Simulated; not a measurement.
A made-up structure of CH2S2Si, closed shell:

```
6
angstrom
S -0.9777 2.2456 -0.4502
C -0.1221 0.7011 -0.8232
Si 0.1591 -0.7056 0.6933
S 1.1615 -2.6207 0.4505
H 0.2949 0.4660 -1.9485
H -0.5158 -0.0863 2.0780
```

It is relaxed with PBE-D4/def2-SVP and then PBE0-D4/def2-TZVP. Atoms count as bonded within 1.22 times the sum of their covalent radii (H–H: 0.88 Å). The end point is not checked to be a true minimum.

Question: Does its bonding change? (Judge from chemistry; the calculation decides.)

Answer: The calculation gives: No: no bond forms or breaks.

Where it ends: The first stage lowers the energy by 1.48 eV in 6 steps. It ends as CH₂S₂Si ([S][CH][SiH][S]):
| atom | x (Å) | y (Å) | z (Å) |
| --- | --- | --- | --- |
| S1 | -0.8722 | 2.0054 | -0.4018 |
| C2 | -0.1091 | 0.6261 | -0.7351 |
| Si3 | 0.1419 | -0.6301 | 0.6190 |
| S4 | 1.0373 | -2.3398 | 0.4026 |
| H5 | 0.2631 | 0.4160 | -1.7399 |
| H6 | -0.4611 | -0.0776 | 1.8552 |

Labels in which every atom is bracketed show which atoms are joined, not bond orders.

For scale, one of the runs: PBE0-D4/def2-TZVP relaxation, 154 basis functions, launched by `dft run in.yaml --threads 2 --pin off --events-out ev --progress --plain --max-ram 4352MiB`. Hardware: 2 CPU threads of an Arm Neoverse N1, shared host. Wall time about 40 s.
